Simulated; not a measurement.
Species: the boron ion B+. Configuration: [He] 2s2. All-electron calculation, non-relativistic Kohn-Sham, PBE, spin-polarised, spherical densities, point nucleus. Program: a radial shooting solver on a logarithmic mesh with Libxc functionals.

Normalised radial functions P(r) = r R(r), r in bohr:

r            1s       2s
0.01513  0.2925   0.0698
0.0205   0.3859   0.0921
0.02779  0.5042   0.1202
0.03766  0.6505   0.1549
0.05145  0.8297   0.1969
0.06973  1.0270   0.2424
0.0945   1.2318   0.2876
0.1281   1.4168   0.3237
0.1736   1.5413   0.3363
0.2371   1.5563   0.3047
0.3214   1.4231   0.2094
0.4356   1.1439   0.0370
0.5903   0.7758  -0.2045
0.8      0.4195  -0.4730
1.093    0.1646  -0.7012
1.481    0.0445  -0.7813
2.007    0.0070  -0.6691
2.721    0.0005  -0.4274
3.687    0.0000  -0.1934
5.037    0.0000  -0.0535

1s: eigenvalue -193.57 eV, 0 radial nodes, <r> = 0.329 bohr, 90 % of the charge inside 0.592 bohr. 2s: eigenvalue -19.505 eV, 1 radial node at r = 0.459 bohr, <r> = 1.78 bohr, 90 % of the charge inside 2.78 bohr.

Timing: the run behind this took 0.07 s of wall time on one thread (processor not recorded).
